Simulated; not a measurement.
Reactions of `CO[CH2][GeH3]`.

Gas-phase electronic energies from the program, PBE0-D4/def2-TZVP geometries. CBS: MP2 limit from def2 TZ/QZ plus the TZ coupled-cluster correction, frozen cores. This one scheme is used for every species. DFT in def2-TZVPP. No spin–orbit coupling; open shells (•) take unrestricted orbitals. def2 core potentials past Kr. For Ge, W outer-core shells are correlated without core-valence functions, which leaves a few kJ/mol of doubt a bond. Scalar relativity is left out up to krypton. One conformer a species, not always the lowest.

```csv
reaction,CCSD/CBS(def2) (kJ/mol),B2PLYP (kJ/mol),PBE0-D4 (kJ/mol)
`CO[CH2][GeH3]` + `C[N]=[W]([OH])(=[N]C)[O]C` → `C[N]=[W](=[N]C)([O]C)[O]C` + `O[CH2][GeH3]`,15,13,13
`CO[CH2][GeH3]` + `[AlH3]` → `[AlH2][CH2][GeH3]` + CH₃OH,-106,-100,-103
`CO[CH2][GeH3]` + `C=CN[SiH2]Cl` → `C=C[N]([GeH3])[SiH2]Cl` + dimethyl ether,-34,-31,-30
`CO[CH2][GeH3]` + NH₃ → `COCN` + GeH₄,22,15,13
`CO[CH2][GeH3]` + `C[SiH2]O` → `C[SiH2][O][GeH3]` + dimethyl ether,-62,-67,-58
`CO[CH2][GeH3]` + `CO[SiH2]N` → `CO[SiH2][NH][GeH3]` + dimethyl ether,-31,-32,-29
`CO[CH2][GeH3]` → `[CH2][GeH3]`• + `C[O]`•,353,343,343
```

Give the CCSD(T)/CBS values in the same order. (Estimate.)

The program gave: 14, -106, -37, 22, -61, -31, 367 kJ/mol.

Largest T1 diagnostic: 0.019, for `C[O]`•.

Wall times of runs on species here (4 to 21 atoms): PBE0-D4/def2-TZVPP single point (19 runs), 0.35 to 15 s each on 2 to 4 threads, plus one NVIDIA H100 GPU for 4 of the runs; PBE0-D4/def2-TZVP vibrational analysis (13 runs), 6 s to 2.6 min each on 2 to 4 threads. They ran on various AMD EPYC and Arm Neoverse processors (where recorded). Some hosts and some GPUs were shared, and the program was a development build.
